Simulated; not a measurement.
Total energies of C2H6BNO3.

```xyz
13

C    -1.356    1.792   -2.369
C    -0.724    0.905   -1.413
N    -0.224    0.202   -0.655
B     0.985   -1.287    1.765
O     2.222   -1.308    1.184
O     0.129   -2.339    1.590
O     0.631   -0.247    2.579
H    -1.422    2.801   -1.957
H    -0.774    1.825   -3.291
H    -2.362    1.439   -2.599
H     2.321   -2.055    0.591
H    -0.721   -2.175    2.001
H     1.295    0.445    2.574
```

Total charge 0; spin multiplicity 1. The bonds changed during the relaxation, so this is another structure than the one it started from. The structure was optimised at the PBE0-D4/def2-TZVP level. It is one conformer, not always the lowest. Basis def2-TZVPP.

RPA on PBE orbitals: Hartree–Fock energy of these orbitals -383.22152 Eh, correlation -2.05991 Eh (frozen core).

```
functional  energy without D4 (Eh)  D4 term (kJ/mol)
       PBE              -384.96577             -18.8
    revPBE              -385.29203             -62.4
      BLYP              -385.32516             -41.1
    B97M-V              -385.35114                 –
   r2SCANh              -385.18885              -5.4
   r2SCAN0              -385.15778              -5.9
 CAM-B3LYP              -385.26772             -15.9
   ωB97X-V              -385.28999                 –
    B2PLYP              -385.14438                 –
  PBE-QIDH              -384.92872                 –
```

(1) Give the same for LDA (SPW92), r2SCAN, PBE0, B3LYP, HSE06 (plane-wave form), BHLYP, LC-ωPBE, ωB97M-V. (Estimate.)

B3LYP takes the VWN-RPA correlation (the form of Gaussian; ORCA's B3LYP/G). HSE06 is the plane-wave form, built on full-range PBE exchange. The double hybrids freeze the cores in their second-order part.

Results:

(1) The program gave:
```
             functional  energy without D4 (Eh)  D4 term (kJ/mol)
            LDA (SPW92)              -382.34123                 –
                 r2SCAN              -385.21051              -5.2
                   PBE0              -384.97833             -15.9
                  B3LYP              -385.42867             -29.5
HSE06 (plane-wave form)              -384.95950             -14.7
                  BHLYP              -385.21785             -20.6
                LC-ωPBE              -385.17056                 –
                ωB97M-V              -385.29160                 –
```

LC-ωPBE has ω = 0.4 bohr⁻¹.

Wall times of runs on this molecule (13 atoms): LC-wPBE/def2-TZVPP single point, 1.2 s; PBE0-D4/def2-TZVPP single point, 1.4 s; wB97X-V/def2-TZVPP single point, 3.2 s; wB97M-V/def2-TZVPP single point, 4.4 s; PBE0-D4/def2-TZVP relaxation, 12 s; PBE0-D4/def2-TZVP vibrational analysis, 94 s. They ran on 4 threads of AMD EPYC 9R45. The hosts were shared with other jobs. The program was a development build.
